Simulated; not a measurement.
Species: BiCl (charge 0, triplet). 
Structure (B3LYP-D3(BJ)/def2-TZVP minimum search):
```xyz
2

Bi     0.0000     0.0000    -0.4184
Cl     0.0000     0.0000     2.0429
```
Charge 0, spin multiplicity 3.

Computed values are from the program. Correlated levels leave the core frozen; radicals and triplets are spin-unrestricted; no spin-orbit term is included. The frozen core is the preceding noble-gas configuration, with the filled d and f shells of earlier blocks. Past Kr the def2 sets carry scalar-relativistic core potentials. Basis-set limits of correlation are two-point, X^-3; Hartree-Fock from the larger set.

```json
{
  "atomisation energy De": "68.9 kcal/mol at CCSD(T)/CBS(def2-TZVPPD,def2-QZVPPD)",
  "vertical ionisation energy (to the doublet)": "8.48 eV at CCSD(T)/CBS(def2-TZVPPD,def2-QZVPPD)",
  "total_energy": "-673.4822 Eh at CCSD(T)/CBS(def2-TZVPPD,def2-QZVPPD)",
  "dipole_moment": "3.26 D at CCSD(T)/def2-SVPD",
  "zero_point_energy": "0.5 kcal/mol at B3LYP-D3(BJ)/def2-TZVP, harmonic",
  "highest_harmonic_wavenumber": "323 cm⁻¹ at B3LYP-D3(BJ)/def2-TZVP",
  "T1 diagnostic": "0.013 at CCSD/def2-QZVPPD"
}
```
